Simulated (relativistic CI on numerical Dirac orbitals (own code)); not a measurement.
## Inner-shell lines of Rh XXIX

Calculated at this level of theory: Dirac-Coulomb-Breit CI, separate exchange-only KLI orbitals for each configuration, model QED, valence Slater integrals scaled by 0.9 (own radial code, finite nucleus).

Configuration list (outside the closed core 1s2 2p6): 2s2 3s2 3p5, 2s 3s2 3p6, 2s 3s2 3p5 4p, 2s2 3s 3p6, 2s 3s 3p6 4p. Levels of other configurations are missing.

The table holds the strongest lines. The upper levels have an inner-shell vacancy. Auger decay, open to those above the ionisation limit, is not computed, and radiative decays to configurations outside the model are missing too. Absolute energies can be off by a few tenths of a per cent, and at this charge the scaling can make term splittings too narrow, so close lines can change order. LS names give the leading component, which can be well under half, for lower levels too. Brackets number the levels in order of energy.

```
E (eV)                      Upper                    Lower   A (s⁻¹)  gA (s⁻¹)
3113.4      2s 3s2 3p6 2S_1/2 [4]  2s2 3s2 3p5 2P°_1/2 [2]  4.69e+13  9.39e+13
3146.1      2s 3s2 3p6 2S_1/2 [4]  2s2 3s2 3p5 2P°_3/2 [1]  8.21e+13  1.64e+14
3889.1   2s 3s2 3p5 4p 2S_1/2 [7]  2s2 3s2 3p5 2P°_1/2 [2]  1.47e+11  2.93e+11
3889.9   2s 3s2 3p5 4p 2D_3/2 [8]  2s2 3s2 3p5 2P°_1/2 [2]  1.00e+10  4.02e+10
3899.0  2s 3s2 3p5 4p 2P_3/2 [10]  2s2 3s2 3p5 2P°_1/2 [2]  5.39e+09  2.16e+10
3900.2  2s 3s2 3p5 4p 2P_1/2 [11]  2s2 3s2 3p5 2P°_1/2 [2]  1.79e+10  3.59e+10
3903.5  2s 3s2 3p5 4p 2P_3/2 [14]  2s2 3s2 3p5 2P°_1/2 [2]  4.04e+10  1.62e+11
3909.3  2s 3s2 3p5 4p 4P_1/2 [15]  2s2 3s2 3p5 2P°_1/2 [2]  3.88e+11  7.75e+11
3912.9  2s 3s 3p6 4p 4P°_1/2 [23]    2s2 3s 3p6 2S_1/2 [3]  1.86e+12  3.72e+12
3913.6  2s 3s 3p6 4p 4P°_3/2 [24]    2s2 3s 3p6 2S_1/2 [3]  8.04e+12  3.22e+13
3918.6   2s 3s2 3p5 4p 4S_3/2 [5]  2s2 3s2 3p5 2P°_3/2 [1]  2.49e+12  9.94e+12
3920.1   2s 3s2 3p5 4p 4D_5/2 [6]  2s2 3s2 3p5 2P°_3/2 [1]  9.75e+12  5.85e+13
3921.1  2s 3s2 3p5 4p 4D_1/2 [16]  2s2 3s2 3p5 2P°_1/2 [2]  2.80e+12  5.61e+12
3921.8   2s 3s2 3p5 4p 2S_1/2 [7]  2s2 3s2 3p5 2P°_3/2 [1]  1.48e+13  2.97e+13
3922.3  2s 3s2 3p5 4p 2D_3/2 [17]  2s2 3s2 3p5 2P°_1/2 [2]  9.80e+12  3.92e+13
3922.6   2s 3s2 3p5 4p 2D_3/2 [8]  2s2 3s2 3p5 2P°_3/2 [1]  3.99e+12  1.60e+13
3926.3  2s 3s 3p6 4p 2P°_3/2 [26]    2s2 3s 3p6 2S_1/2 [3]  1.44e+13  5.77e+13
3926.8  2s 3s 3p6 4p 2P°_1/2 [27]    2s2 3s 3p6 2S_1/2 [3]  2.80e+13  5.60e+13
3927.8  2s 3s 3p6 4p 2P°_1/2 [28]    2s2 3s 3p6 2S_1/2 [3]  1.10e+09  2.20e+09
3931.2  2s 3s2 3p5 4p 2S_1/2 [18]  2s2 3s2 3p5 2P°_1/2 [2]  6.32e+12  1.26e+13
3931.7  2s 3s2 3p5 4p 2P_3/2 [10]  2s2 3s2 3p5 2P°_3/2 [1]  1.15e+13  4.62e+13
3932.9  2s 3s2 3p5 4p 2P_1/2 [11]  2s2 3s2 3p5 2P°_3/2 [1]  1.07e+13  2.13e+13
3933.1  2s 3s2 3p5 4p 2D_5/2 [12]  2s2 3s2 3p5 2P°_3/2 [1]  1.71e+13  1.03e+14
3933.2  2s 3s2 3p5 4p 4P_3/2 [19]  2s2 3s2 3p5 2P°_1/2 [2]  2.43e+12  9.70e+12
3934.4  2s 3s2 3p5 4p 2D_5/2 [13]  2s2 3s2 3p5 2P°_3/2 [1]  3.60e+12  2.16e+13
3934.9  2s 3s2 3p5 4p 2P_1/2 [21]  2s2 3s2 3p5 2P°_1/2 [2]  2.22e+13  4.44e+13
3935.2  2s 3s2 3p5 4p 2D_3/2 [22]  2s2 3s2 3p5 2P°_1/2 [2]  1.83e+13  7.34e+13
3936.2  2s 3s2 3p5 4p 2P_3/2 [14]  2s2 3s2 3p5 2P°_3/2 [1]  1.29e+13  5.17e+13
3939.5  2s 3s 3p6 4p 2P°_3/2 [29]    2s2 3s 3p6 2S_1/2 [3]  7.23e+12  2.89e+13
3942.0  2s 3s2 3p5 4p 4P_1/2 [15]  2s2 3s2 3p5 2P°_3/2 [1]  5.99e+12  1.20e+13
3953.8  2s 3s2 3p5 4p 4D_1/2 [16]  2s2 3s2 3p5 2P°_3/2 [1]  3.74e+09  7.47e+09
3963.9  2s 3s2 3p5 4p 2S_1/2 [18]  2s2 3s2 3p5 2P°_3/2 [1]  7.55e+11  1.51e+12
3967.2  2s 3s2 3p5 4p 2D_5/2 [20]  2s2 3s2 3p5 2P°_3/2 [1]  1.75e+10  1.05e+11
3967.6  2s 3s2 3p5 4p 2P_1/2 [21]  2s2 3s2 3p5 2P°_3/2 [1]  1.02e+11  2.04e+11
3967.9  2s 3s2 3p5 4p 2D_3/2 [22]  2s2 3s2 3p5 2P°_3/2 [1]  6.20e+10  2.48e+11
```

Cost: the run behind this took 0.26 s (wall time) on one thread (processor not recorded).
